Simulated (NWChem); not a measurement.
Species: C₂HCl₂ cation

```xyz
5

Cl     0.2599    -2.0800     0.0000
C     -0.2427    -0.6026     0.0000
C     -0.6789     0.6214     0.0000
Cl     0.3247     1.9804     0.0000
H     -1.7783     0.7561     0.0000
```
Atoms are numbered in this order, from 1.

Results from NWChem. The geometry was optimised at PBE0/def2-SVP. Atomic charges in e: unrestrained fits to the electrostatic potential beside Mulliken populations; buried atoms are poorly determined by the fit.

Question: Predict the results for B3LYP/def2-SVP. Quantities: ESP Cl1; Mulliken Cl1; ESP C2; Mulliken C2; ESP C3; Mulliken C3; ESP Cl4; Mulliken Cl4; relative RMS misfit of the potential (%).

Answer: 
- ESP Cl1 = 0.44
- Mulliken Cl1 = 0.38
- ESP C2 = 0.23
- Mulliken C2 = 0.37
- ESP C3 = -0.17
- Mulliken C3 = -0.10
- ESP Cl4 = 0.21
- Mulliken Cl4 = 0.15
- relative RMS misfit of the potential (%) = 4
